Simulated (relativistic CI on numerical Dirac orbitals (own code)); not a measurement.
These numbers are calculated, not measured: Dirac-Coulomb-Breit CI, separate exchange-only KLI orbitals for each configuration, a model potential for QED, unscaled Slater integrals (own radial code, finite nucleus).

The strongest absorption lines from the ground level of an ion, among the configurations computed and to levels below about 570 eV (vacuum wavelength in nm, gf): 2.3845 (4.3), 2.3910 (1.7), 2.4041 (7.6), 2.4082 (2.7), 2.4445 (8.2), 2.8733 (0.53), 2.9809 (0.8), 3.1664 (0.72).

Which ion is it?
A. Rg⁶⁹⁺
B. Lv⁷⁴⁺
C. Sg⁶⁴⁺
D. Md⁵⁹⁺

C. Sg⁶⁴⁺ has 42 electrons and the ground level 4s2 4p6 4d6 3F_4; the strongest line goes to 4s2 4p6 4d5 4f 3G°_5. The pattern of lines fixes the number of electrons, and along that sequence the line energies rise steadily with the charge (about as its square where n changes within one kind of shell, about linearly where n is kept but much faster in heavy ions where fine structure, which grows about as Z⁴, sets the gap, and irregularly where shells cross), which fixes Z. Configurations outside the model, such as inner-shell arrays, can give stronger lines. At this charge energies of transitions that change n are usually good to better than 1 %, and those within a shell (Δn = 0) to a few per cent.

LS names give the leading component of a level, which can be under half, so a name can repeat, a term be missing and a line seem to break the LS rules.

The run behind this took 1.7 s of wall time on one thread (processor not recorded).
